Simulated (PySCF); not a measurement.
Intended: C3H5O (SMILES [CH2-]C(C)=O), charge -1, singlet, geometry from GFN2-xTB (in this run its highest filled SCF level lies above zero, so its values depend strongly on the basis, on diffuse functions most of all), M06L/def2-SV(P) (PySCF).

Here is a job for PySCF.
```python
from pyscf import gto, scf, dft

mol = gto.Mole()
mol.atom = '''
    O    -0.676534    0.120809    1.218495
    C    -0.061269    0.128940    0.108473
    C     0.326122    1.211839   -0.611460
    C     0.290182   -1.256711   -0.499632
    H     0.903076   -1.822173    0.205539
    H     0.125148    2.217325   -0.269084
    H     0.850117    1.122950   -1.554894
    H     0.830138   -1.163729   -1.442472
    H    -0.626420   -1.825252   -0.671333
'''
mol.basis = 'def2-sv(p)'
mol.spin = 0
mol.verbose = 4
mol.build()

mf = dft.RKS(mol)
mf.xc = 'm06l'
mf.kernel()
```

The log (banner, timings and long lists left out):

```
Traceback (most recent call last):
  File "input.py", line 18, in <module>
  File "site-packages/pyscf/gto/mole.py", line 2604, in build
  File "site-packages/pyscf/gto/mole.py", line 2392, in nelec
RuntimeError: Electron number 31 and spin 0 are not consistent
Note mol.spin = 2S = Nalpha - Nbeta, not 2S+1
```

Question: Diagnose this run.

Answer: The charge was left out. The program stops before any SCF cycle: `RuntimeError: Electron number 31 and spin 0 are not consistent`. Mend: charge=-1.
```diff
 mol.basis = 'def2-sv(p)'
+mol.charge = -1
 mol.spin = 0
```
The mended run converges to -192.35157 Eh.
